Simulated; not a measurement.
`C=C[SiH2]N[SiH](Cl)Cl` + `F[SiH2]F` → `C=C[SiH2][SiH](F)F` + `N[SiH](Cl)Cl`  (formal exchange of groups at the Si–N bond)

Program: an electronic-structure code. Geometries: PBE0-D4/def2-TZVP. ΔE: electronic, gas phase. CCSD(T)/CBS is the MP2 limit (def2-TZVPP, def2-QZVPP) plus CCSD(T) − MP2 in def2-TZVPP, frozen cores. This one scheme is used for every species. Functionals use def2-TZVPP. B3LYP here is the variant with VWN-RPA as its local correlation; programs differ in this. One conformer a species, not always the lowest.

`C=C[SiH2]N[SiH](Cl)Cl`:

Z-matrix (Å, degrees):
```
Si
C 1 1.855
N 1 1.742 2 112.3
H 1 1.484 2 109.8 3 -122.8
H 1 1.488 2 110.2 3 117.6
C 2 1.330 1 123.6 3 -2.3
H 2 1.090 1 118.1 3 177.3
Si 3 1.696 1 131.0 2 -74.1
H 3 1.012 1 114.1 2 100.7
H 6 1.086 2 121.8 1 -0.2
H 6 1.086 2 122.1 1 179.6
Cl 8 2.053 3 111.4 1 116.4
Cl 8 2.038 3 107.7 1 -3.3
H 8 1.474 3 114.0 1 -124.3
```

`F[SiH2]F`:

```xyz
5

F     0.445    1.489   -0.013
Si    0.017   -0.037   -0.035
F    -0.995   -0.280    1.161
H    -0.684   -0.308   -1.304
H     1.217   -0.863    0.191
```

`C=C[SiH2][SiH](F)F`:

Z-matrix (Å, degrees):
```
Si
C 1 1.860
Si 1 2.346 2 109.0
H 1 1.488 2 111.7 3 -119.5
H 1 1.488 2 109.5 3 118.9
C 2 1.330 1 123.3 3 -112.4
H 2 1.089 1 118.3 3 66.1
F 3 1.595 1 110.7 2 -174.0
F 3 1.596 1 109.0 2 -56.8
H 3 1.483 1 115.9 2 63.8
H 6 1.086 2 121.9 1 -1.7
H 6 1.086 2 122.0 1 178.6
```

`N[SiH](Cl)Cl`:

Cartesian coordinates in Å:
```
N -0.054 1.004 0.476
Si 0.217 -0.515 -0.216
Cl -0.176 -1.919 1.212
Cl -0.969 -0.958 -1.836
H -0.861 1.167 1.057
H 0.233 1.839 -0.010
H 1.610 -0.617 -0.683
```

```csv
level,ΔE (kcal/mol),difference from CCSD(T)/CBS
PBE-D4,12.2,-5.9
B3LYP-D4,17.0,-1.1
B2PLYP,16.8,-1.3
PBE,10.2,-7.9
PBE0,12.4,-5.7
SCS-MP2/def2-TZVPP,20.5,2.4
CCSD(T)/def2-TZVPP,18.5,0.4
MP2/def2-QZVPP,20.7,2.6
SCS-MP2/def2-QZVPP,20.3,2.2
CCSD/CBS(def2),18.1,0.0
CCSD(T)/CBS,18.1,0
```

Largest T1 diagnostic among the species: 0.013.

The D4 term adds +3.0 kcal/mol with B3LYP and +1.8 kcal/mol with PBE0; it sums over pairs of atoms, weighted by their polarisabilities, and B3LYP, whose exchange is more repulsive, gets the larger term. From PBE to PBE0 (25 % exact exchange), in def2-TZVPP and without D4, ΔE moves by +2.2 kcal/mol.

CCSD(T)/CBS has its own doubt, a few kJ/mol and more with outer-core shells, so smaller differences from it don't rank the levels.

Wall-clock times of runs on species here (5 to 14 atoms): PBE-D4/def2-TZVPP single point (4 runs), 0.55 to 6 s each on 2 to 4 threads, plus one NVIDIA H100 GPU for 2 of the runs; B3LYP-D4/def2-TZVPP single point (4 runs), 0.75 to 6 s each on 2 to 4 threads, plus one NVIDIA H100 GPU for 2 of the runs; CCSD(T)/def2-QZVPP single point, 11 s on 4 threads; PBE0-D4/def2-TZVP vibrational analysis (2 runs), 4.1 to 90 s each on 2 to 4 threads. They ran on AMD EPYC 7R13 or Arm Neoverse V2. The hosts and some GPUs were shared with other jobs. The program was a development build.
